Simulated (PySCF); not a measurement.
Here is a job for PySCF.
```python
from pyscf import gto, scf, dft
import numpy

mol = gto.Mole()
mol.atom = '''
    O     1.14119970    0.27275617   -0.37828883
    C     0.01399973    0.30902939    0.19007090
    H    -0.19132679    1.20747699    0.86167798
    C    -1.01879722   -0.56413534    0.13347947
    H    -1.93523585   -0.39299447    0.68579554
    H    -0.97425000   -1.46589618   -0.46246509
'''
mol.basis = 'aug-cc-pvdz'
mol.charge = -1
mol.verbose = 4
mol.build()
print('smallest overlap eigenvalue', numpy.linalg.eigvalsh(mol.intor('int1e_ovlp'))[0])

mf = dft.RKS(mol)
mf.xc = 'camb3lyp'
mf = mf.density_fit(auxbasis='def2-universal-jkfit')
mf.kernel()
mf.analyze()
```

Q: Estimate the total energy that PySCF with DF-CAMB3LYP/aug-cc-pVDZ returns for this input.

A: -153.1858 Eh

Q: What is the computed nuclear repulsion energy (DF-CAMB3LYP/aug-cc-pVDZ)?

A: 63.6131 Eh

Q: Estimate the number of basis functions that DF-CAMB3LYP/aug-cc-pVDZ returns for this input.

A: 96

Q: Predict the HOMO energy from DF-CAMB3LYP/aug-cc-pVDZ.

A: -1.10 eV

Q: Give the HOMO-LUMO gap at the level DF-CAMB3LYP/aug-cc-pVDZ.

A: 4.88 eV. The anion's LUMO lies above zero, so it is unbound, and this gap depends on how diffuse the basis is.
